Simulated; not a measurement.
Reactions of `[NH]=[Nb]([NH2])([Cl])[Cl]`.

Program: an electronic-structure code. Geometries: PBE0-D4/def2-TZVP. ΔE: electronic, gas phase. CBS: MP2 limit from def2 TZ/QZ plus the TZ coupled-cluster correction, frozen cores. This one scheme is used for every species. def2 core potentials past Kr. For In, Nb outer-core shells are correlated without core-valence functions, which leaves a few kJ/mol of doubt a bond. Each species was taken in one conformer, which may not be the lowest.

(1) Order these by ΔE at CCSD(T)/CBS, lowest first. (An estimate is asked.)
A. `[NH]=[Nb]([NH2])([Cl])[Cl]` + H–F → `[NH]=[Nb]([F])([Cl])[Cl]` + NH₃
B. `[NH]=[Nb]([NH2])([Cl])[Cl]` + NH₃ → `[NH]=[Nb]([NH2])([NH2])[Cl]` + HCl
C. `[NH]=[Nb]([NH2])([Cl])[Cl]` + `C[O][In]([F])[Cl]` → `[NH]=[Nb]([Cl])([Cl])[Cl]` + `C[O][In]([NH2])[F]`
D. `[NH]=[Nb]([NH2])([Cl])[Cl]` + H–F → `[NH]=[Nb]([NH2])([F])[Cl]` + HCl

Largest T1 diagnostic: 0.020, for `[NH]=[Nb]([NH2])([NH2])[Cl]`.

Answers

(1) A (-12.7 kcal/mol), D (+1.8 kcal/mol), C (+8.8 kcal/mol), B (+20.3 kcal/mol).

Wall-clock times of runs on species here: PBE0-D4/def2-TZVP vibrational analysis (10 runs), 1.2 s to 3 min each. They ran on 2 to 4 threads of various AMD EPYC, Arm Neoverse and Intel Xeon processors (where recorded), plus one NVIDIA H100 GPU for one of the runs. Some shared hosts and GPUs; development build.
